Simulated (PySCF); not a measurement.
Predicted microwave data (PBE0-D3(BJ)/def2-SVP geometry optimisation, gas phase in PySCF 2.14.0) for one isomer of CH7FGeSi:

```
Rotational constants : A = 6659, B = 1785, C = 1536 MHz
Dipole components    : |μa| = 0.44 D, |μb| = 2.44 D, |μc| = 0.20 D
Inertial defect      : -29.93 u·Å²
κ                    : -0.90
```

**Question.** Which structure is it? (One computed conformer of each.)
A. `[SiH3][Ge@H]([CH3])[F]`
B. `[F:1][GeH2:2][CH2:3][SiH3:4]` with F1–Ge2–C3–Si4 -56°
C. `[F:1][SiH2:2][CH2:3][GeH3:4]` with F1–Si2–C3–Ge4 179°

**Answer.** B. It is [F][GeH2][CH2][SiH3], a near-prolate asymmetric top, point group C1. The candidates at the same level (rigid rotor, commonest isotopes):

```tsv
SMILES	A (MHz)	B (MHz)	C (MHz)	μa (D)	μb (D)	μc (D)	Δ (u·Å²)	point group	rotor
F[SiH2][CH2][GeH3]	15196	1106	1065	1.48	0.21	0.02	-15.56	–	near-prolate asymmetric top
[CH3][Ge@H]([F])[SiH3]	4902	2416	1901	0.33	2.24	0.48	-46.37	C1	asymmetric top
[F][GeH2][CH2][SiH3]	6659	1785	1536	0.44	2.44	0.20	-29.93	C1	near-prolate asymmetric top
```

`F[SiH2][CH2][GeH3]` has A 128 % too high; `[CH3][Ge@H]([F])[SiH3]` has B 35 % too high. No structure here is proved a minimum.

Timing: 3 timed runs behind this (PBE0-D3(BJ)/def2-SVP geometry optimisation; inputs of 11 atoms) took 22 to 30 s of wall time each, on one thread of Arm Neoverse V1 (where recorded). Some hosts were shared with other jobs.
